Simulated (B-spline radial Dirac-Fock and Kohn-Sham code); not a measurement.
# Radiative decay of the 3d5/2 hole in Bh²⁺

System: Bh²⁺ in the configuration [Rn] 5f14 6d4 7s1 (predicted ground configuration).

The computed values come from an atomic code on a B-spline grid: independent-particle rates on relativistic LDA orbitals of the hole state (multipoles up to L = 3, Coulomb Auger matrix elements, transition energies from Dirac-Fock).

```tsv
line	multipole	energy (eV)	rate (s⁻¹)	share (%)
Mζ1 (M5-N3)	E1	3691.0	1.62e+13	2.39
Mα2 (M5-N6)	E1	4611.0	2.79e+13	4.11
Mα1 (M5-N7)	E1	4637.7	5.48e+14	80.7
M5-O3	E1	5057.1	4.19e+12	0.617
M5-O6	E1	5398.9	3.96e+12	0.584
M5-P3	E1	5399.2	7.29e+11	0.107
M5-O7	E1	5402.9	7.78e+13	11.5
```

The listed lines hold 100.0 % of the radiative rate. The radiative width is 0.447 eV in the length form and 0.448 eV in the velocity form; the two differ because the transition energies are not eigenvalue differences of the potential that gave the orbitals.
